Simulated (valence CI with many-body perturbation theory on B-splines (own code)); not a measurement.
Questions on Sg35+

Calculated by configuration interaction combined with many-body perturbation theory (CI+MBPT): three valence electrons over a frozen Dirac-Fock core [Xe] 4f14, radial functions for each j: 7 s, 7 p, 8 d, 6 f, 4 g, 1 h, with the one-electron correlation potential Σ1, the two-electron term Σ2, the three-electron term Σ3, Breit, model QED; selected CI, second order for the rest, scaled by the run's own slope (own B-spline code, finite nucleus).

The last digits are not significant, and no measured levels were compared; by estimate large intervals hold to a few tenths of a per cent, small ones and those within an open d or f shell to about a per cent. Only levels of the ground parity were solved; by the run's estimate the other parity begins above the list, which can be wrong where configurations are misplaced.

Levels are named by their leading jj configuration (3d3/2^4 stands for four electrons in 3d with j = 3/2), which in mixed levels can hold well under half, so a name can repeat and another be missing.

Rates and lifetimes use the calculated energies. Strong lines usually hold to 10 to 20 %, long lifetimes can be off by a factor of two.

(1) What is the ground level?

(2) What is the ionisation energy?

(3) How well does LS coupling describe the low levels?

(4) Name the longest-lived excited levels whose lifetime is computed, and their main decay.

Results:

(1) (5d3/2^3) J=3/2, composition 41 % 5d3 4F + 41 % 5d3 2D + 12 % 5d3 2P, g = 0.746.

(2) 1182.9 eV; NIST lists 1181 ± 5 eV (theoretical).

(3) Among the lowest 19 levels the leading LS term, summed over configurations, holds 57 % on average. For single configurations the figures are 57 % in LS and 99 % in jj coupling. Terms mix most in the J = 3/2 level at 222310 cm⁻¹, where the leading one holds 38 %.

(4) (5d3/2^2 5d5/2) J=9/2 at 235430 cm⁻¹ lives 9060 s, mostly by E2 to (5d3/2^2 5d5/2) J=5/2.

Timing: the run behind this needed 60 s of wall time on one thread of Arm Neoverse V1. The host was shared, so the time is rough.
